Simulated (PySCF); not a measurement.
Theory: PySCF, delta-SCF UKS SCAN, pcX-2 on the ionised atom, pcseg-1 elsewhere, spin-free X2C. Geometries: PBE0-D3(BJ)/def2-SVP; isolated species, one conformer each. Values against the vacuum level.

(1) Order these sites by rising C 1s binding energy.
A. C2 in `[CH3:1][CH2:2][CH2:3][BH:4][NH2:5]`
B. C4 in `[BH2:1][NH:2][CH2:3][CH2:4][CH3:5]`
C. C2 in `[CH2:1]=[CH:2][O:3][SiH2:4][B:5]([CH3:6])[CH3:7]`
D. C2 in `[CH2:1]=[C:2]([CH3:3])[BH:4][CH3:5]`
E. C4 in `[CH3:1][NH:2][B:3]([CH3:4])[CH3:5]`

(2) Order these sites by rising B 1s binding energy.
A. Boron in `CCCBN`
B. Boron in `CNB(C)C`
C. Boron in `OB(O)[Si@H]1CC[SiH2]O1`
D. Boron in `B1CCCC1`

(3) Rank by computed O 1s binding energy, lowest first.
A. Oxygen in `C=CO[SiH2]B(C)C`
B. O1 in `[OH:1][B:2]([OH:3])[Si@H:4]1[CH2:5][CH2:6][SiH2:7][O:8]1`
C. Oxygen in `[SiH3]O[C@H]1BCCC1`

Answers

(1) E (289.68 eV), D (290.07 eV), A (290.42 eV), B (290.73 eV), C (292.01 eV).

From the lowest up, the atoms are bonded to: 3 H and B (289.68); C (double bond), C and B (290.07); 2 C and 2 H (290.42); 2 C and 2 H (290.73); O, C (double bond) and H (292.01).

(2) B (194.89 eV), A (195.29 eV), D (195.59 eV), C (196.87 eV).

From the lowest up, the atoms are bonded to: N and 2 C (194.89); N, C and H (195.29); 2 C and H (195.59); 2 O and Si (196.87).

(3) C (537.76 eV), A (538.17 eV), B (538.82 eV).

The highest is bonded to H and B, the lowest to C and Si; the range is 1.06 eV.

1 of these hole states is spin-contaminated (⟨S²⟩ 0.85, against 0.75; counted from 0.85) and less certain.

Run times: 8 timed runs behind this (inputs of 14 to 18 atoms) took 16 to 84 s of wall time each (median 51 s), on one thread of Arm Neoverse N1 or Arm Neoverse V2 (where recorded). Some hosts were shared with other jobs.
